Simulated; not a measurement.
`[GeH3][O][CH2][InH2]` + `N=C=O` → `O=C=[N][InH2]` + `C[O][GeH3]` at 400 K and 1 bar (ligand exchange at the In–C bond).

Calculated with an electronic-structure code (gas phase, PBE0-D4/def2-TZVP geometries, no zero-point term in ΔE). CCSD(T)/CBS adds triple-zeta CCSD(T) − MP2 to the extrapolated MP2 energy (def2 sets, frozen cores). This one scheme is used for every species. def2 core potentials past Kr. For Ge, In outer-core shells are correlated without core-valence functions, which leaves a few kJ/mol of doubt a bond. Scalar relativity is left out up to krypton. Each species was taken in one conformer, which may not be the lowest.

```tsv
species	CCSD(T)/CBS energy (Eh)	H − E (kJ/mol)	S (J/(mol·K))
`[GeH3][O][CH2][InH2]`	-2383.31100	209.3	430.9
`N=C=O`	-168.51995	72.4	252.4
`O=C=[N][InH2]`	-358.93890	91.4	352.9
`C[O][GeH3]`	-2192.93708	196.5	334.6
```

H − E and S are ideal-gas, rigid-rotor, harmonic terms from PBE0-D4/def2-TZVP, for one conformer and one mirror image of each species. 1 Eh = 2625.50 kJ/mol, R = 8.31446 J/(mol·K).

Task: By hand: ΔE, ΔH, ΔS and ΔG.

Result: ΔE = (-358.93890) + (-2192.93708) − (-2383.31100) − (-168.51995) = -0.04503 Eh = -118.2 kJ/mol. Δ(H − E) = 91.4 + 196.5 − 209.3 − 72.4 = 6.2, so ΔH = -112.0 kJ/mol. ΔS = 352.9 + 334.6 − 430.9 − 252.4 = 4.2 J/(mol·K). ΔG = -112.0 − 400 × (4.2)/1000 = -113.7 kJ/mol.

Task: By hand: the equilibrium constant, and the temperature at which ΔG would vanish if ΔH and ΔS stayed fixed.

Result: log₁₀ K = −ΔG/(RT ln 10) = 14.8. ΔH and −TΔS have one sign here, so there is no such temperature. One of them is within its doubt of zero, so this could turn.

The number of gas molecules stays the same, so ΔS is small and ΔH decides. A doubt of 5 kJ/mol in ΔE shifts log₁₀ K by 0.7 here. Other conformers and mirror images would add mixing entropy, several J/(mol·K) or more a flexible species. Modes under 60 cm⁻¹, often nearly free rotors, make the harmonic entropy too high. These are equilibria of isolated gas molecules and say nothing of rates. Largest T1 diagnostic: 0.018 (customary marks: 0.02 for closed shells, 0.045 for open ones).

Wall-clock times of runs on species here (4 to 11 atoms): PBE0-D4/def2-TZVP relaxation (4 runs), 9.5 to 28 s each; PBE0-D4/def2-TZVP vibrational analysis (4 runs), 16 s to 1.9 min each. They ran on 2 to 4 threads of Intel Xeon 6975P-C (where recorded). Some hosts were shared with other jobs. The program was a development build.
